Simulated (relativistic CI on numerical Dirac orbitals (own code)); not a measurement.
**Electric-dipole transitions in Pa⁵³⁺**

Method of calculation: Dirac-Coulomb-Breit CI, KLI orbitals optimised for each configuration, a model potential for QED, unscaled Slater integrals (own radial code, finite nucleus).

Configurations in the expansion (outside the closed core [Ar] 3d10): 4s²4p⁶4d², 4s²4p⁶4d4f, 4s²4p⁵4d³, 4s²4p⁵4d²4f, 4s4p⁶4d³, 4s4p⁶4d²4f, 4s²4p⁶4f5s, 4s²4p⁶4d5s, 4s²4p⁶4d5p, 4s²4p⁶4d5d, 4s²4p⁵4d²5s, 4p⁶4d³4f, 4s²4p⁶4d5f, 4s4p⁶4d4f5s, 4s²4p⁶4d5g, 4s²4p⁶5s5p, 4s²4p⁵4d²5d, 4s4p⁶4d²5s, 4s²4p⁶4d6s, 4s²4p⁶4d6d, 4s²4p⁶4f², 4s²4p⁵4f³, 4s4p⁶4f³, 4p⁶4d⁴, 4p⁵4d⁵, 4p⁵4d⁴4f, 4s²4p⁶4f5p, 4s²4p⁵4f²5p, 4s4p⁶4f²5p, 4s²4p⁶5s², 4s²4p⁵4f5s², 4s4p⁶4f5s², 4s²4p⁶5p², 4s²4p⁵4f5p², 4s4p⁶4f5p², 4p⁶4d³5s, 4p⁵4d⁴5s, 4p⁵4d³4f5s, 4s4p⁶4d5s², 4s4p⁵4d4f5s², 4p⁶4d4f5s². Double excitations out of closed p, d and f shells are left out; levels of such configurations are missing from the list, as are those of other unlisted configurations, and high levels can miss mixing partners. These lack a partner that the ground configuration has and come out too high: 4s²4p⁵4d²5s, 4s²4p⁵4d²5d, 4s4p⁶4d²5s.

```tsv
λ vac (Å)	Lower	Upper	A (s⁻¹)	log gf	S velocity/length
22.778	4s²4p⁶4d² ³F2 [1]	4s²4p⁵4d³ ³D°1 [111]	9.97e+12	0.37	0.86
23.138	4s²4p⁶4d² ¹G4 [6]	4s²4p⁵4d³ ¹F°3 [172]	6.89e+12	0.59	0.89
23.174	4s²4p⁶4d² ¹G4 [6]	4s²4p⁵4d³ ¹G°4 [169]	9.92e+12	0.86	0.82
23.187	4s²4p⁶4d² ³P1 [5]	4s²4p⁵4d³ ³D°2 [168]	6.42e+12	0.41	0.84
23.316	4s²4p⁶4d² ¹D2 [8]	4s²4p⁵4d³ ³D°3 [327]	5.52e+12	0.50	0.86
23.334	4s²4p⁶4d² ³F3 [3]	4s²4p⁵4d³ ³D°2 [154]	5.59e+12	0.36	0.89
23.346	4s²4p⁶4d² ³F4 [7]	4s²4p⁵4d³ ³D°3 [314]	5.87e+12	0.53	0.87
23.387	4s²4p⁶4d² ³F4 [7]	4s²4p⁵4d³ ³G°5 [311]	7.78e+12	0.85	0.84
23.430	4s²4p⁶4d² ³F4 [7]	4s²4p⁵4d³ ³F°4 [309]	8.09e+12	0.78	0.83
23.876	4s²4p⁶4d² ³F2 [1]	4s²4p⁵4d³ ³F°2 [102]	6.51e+12	0.44	0.86
34.838	4s²4p⁶4d² ³F2 [1]	4s²4p⁶4d4f ³G°3 [62]	4.57e+12	0.76	0.87
35.486	4s²4p⁶4d² ³F3 [3]	4s²4p⁶4d4f ³F°3 [86]	1.83e+12	0.38	0.84
35.561	4s²4p⁶4d² ³F3 [3]	4s²4p⁶4d4f ³G°4 [85]	2.23e+12	0.58	0.89
36.041	4s²4p⁶4d² ³P2 [4]	4s²4p⁶4d4f ³F°3 [86]	1.85e+12	0.40	0.86
36.147	4s²4p⁶4d² ¹G4 [6]	4s²4p⁶4d4f ¹H°5 [87]	2.81e+12	0.78	0.92
36.348	4s²4p⁶4d² ¹G4 [6]	4s²4p⁶4d4f ³G°4 [85]	1.51e+12	0.43	0.79
36.783	4s²4p⁶4d² ³F2 [1]	4s²4p⁶4d4f ³F°2 [45]	2.24e+12	0.36	0.85
38.914	4s²4p⁶4d² ¹G4 [6]	4s²4p⁵4d³ ¹F°3 [77]	2.00e+12	0.50	0.84
39.115	4s²4p⁶4d² ³F4 [7]	4s²4p⁵4d³ ³F°4 [98]	2.55e+12	0.72	0.77
40.222	4s²4p⁶4d² ³F4 [7]	4s²4p⁶4d4f ³G°5 [95]	1.63e+12	0.64	0.93
```

Terms are leading LS components. Brackets give the number of a level in order of energy, since labels repeat. The list gives strong lines, with weight on those to low levels, among the lowest 400 of 8130 levels, so that lines to higher ones, which can be the strongest, are missing. Levels whose partners in the same complex of configurations lie outside the list can be far off, and so can their lines. Rates are taken at the computed energies, electric ones in the length gauge. A velocity-to-length ratio far from 1 marks an uncertain rate.

At this charge energies of transitions that change n are usually good to better than 1 %, and those within a shell (Δn = 0) to a few per cent.

LS names give the leading component of a level, which can be under half, so a name can repeat, a term be missing and a line seem to break the LS rules.

Time and hardware: the run behind this took 11 s on one thread of Intel Xeon 6975P-C (Granite Rapids). The host was shared with other jobs.
